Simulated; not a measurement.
Values are calculated unless marked as measured or tabulated.
Initial-state core-level shifts of neutral hassium when its valence configuration changes from [Rn] 5f14 6d6 7s2. Code: a radial shooting solver on a logarithmic mesh with Libxc functionals. Model: scalar-relativistic Kohn-Sham, LDA (Slater exchange, Perdew-Wang correlation), spin-unpolarised, spherical densities, finite nucleus; Fermi nuclear charge, rms radius 5.97 fm (estimated from 0.836 A^(1/3) + 0.57 fm). Shifts are changes of the shell-averaged eigenvalues in eV (positive: less bound); the change of the density at the nucleus, which sets a Mossbauer isomer shift, is in e/bohr^3, on a base of 2.807e+07.

valence,4s,4d,5p,5d,density at nucleus
5f12 6d8 7s2,-16.652,-16.486,-14.826,-13.822,+1175
5f14 6d5.5 7s2 7p0.5,-1.887,-1.887,-1.886,-1.888,+118
5f13 6d6 7s2 7p1,-12.180,-12.103,-11.318,-10.833,+837
5f13.5 6d6.5 7s2,-4.084,-4.047,-3.672,-3.434,+289
5f14 6d6 7p2,-4.132,-4.131,-4.129,-4.123,-1931
5f14 6d6 7s1 7p1,-2.187,-2.187,-2.186,-2.183,-903
5f13 6d7 7s2,-8.221,-8.144,-7.368,-6.882,+581
5f14 6d6 7s1.5 7p0.5,-1.135,-1.135,-1.134,-1.133,-435
5f14 6d8,+2.490,+2.492,+2.498,+2.511,-1952

Timing: 10 timed runs behind this took 0.14 to 0.16 s of wall time each (median 0.15 s), on one thread (processor not recorded).
